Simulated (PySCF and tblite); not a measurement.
The numbers below are computed, except where a source is named.
C7H8FN, numbered as in [NH2:1][CH2:2][c:3]1[cH:4][cH:5][cH:6][c:7]([F:8])[cH:9]1. Level: wB97X/pcseg-1 (IEF-PCM, water)//GFN2-xTB, thermal terms from GFN2-xTB, symmetry numbers and mirror pairs counted. Conformers within 3 kcal/mol (GFN2-xTB free energy) were kept, 4 at most. GIAO shieldings: LDA/pcSseg-1 (IEF-PCM, water). Shifts are against TMS (¹H), TMS (¹³C) at the same level. (PySCF 2.14, tblite 0.8.)

Torsions listed: H1–N1–C2–C3, N1–C2–C3–C4. Of a mirror pair one member is shown.

```json
{"conformer": "1", "shape": "59°, -88°", "point group": "C1", "mirror pair": "yes", "ΔE(DFT)": "0.00", "Δ(G−E) at 250 K": "0.00", "δ H9 (ppm)": "7.34"}
{"conformer": "2", "shape": "-178°, -150°", "point group": "C1", "mirror pair": "yes", "ΔE(DFT)": "0.07", "Δ(G−E) at 250 K": "-0.16", "δ H9 (ppm)": "8.24"}
{"conformer": "3", "shape": "-63°, -33°", "point group": "C1", "mirror pair": "yes", "ΔE(DFT)": "0.32", "Δ(G−E) at 250 K": "-0.14", "δ H9 (ppm)": "7.33"}
```

Energies in kcal/mol; the thermal term leaves out symmetry numbers and mirror images.

(1) Work out the weights at 250 K and the ¹H shift of H9 under fast exchange.

## Answers

(1) RT = 0.497 kcal/mol. Each conformer gets RT ln(σ/g), with σ the rotational symmetry number and g = 2 for a mirror pair: 1: σ = 1, g = 2, G = 0.00 + 0.00 − 0.34 = -0.34, 0.09 above the lowest, exp(−ΔG/RT) = 0.839; 2: σ = 1, g = 2, G = 0.07 − 0.16 − 0.34 = -0.43, 0.00 above the lowest, exp(−ΔG/RT) = 1.000; 3: σ = 1, g = 2, G = 0.32 − 0.14 − 0.34 = -0.17, 0.26 above the lowest, exp(−ΔG/RT) = 0.590. The sum is 2.429, so the weights are 34.6, 41.1, 24.3 %. The averaged shift is 7.71 ppm. At 298.15 K it is 7.70 ppm. At 298.15 K the leading conformer alone gives 8.24 ppm and bare DFT energies give 7.66 ppm.

Cost: the calculation behind this (17 atoms in its input) took 64 s of wall time on one thread of Intel Xeon 6975P-C. The host was shared, so the time is rough.
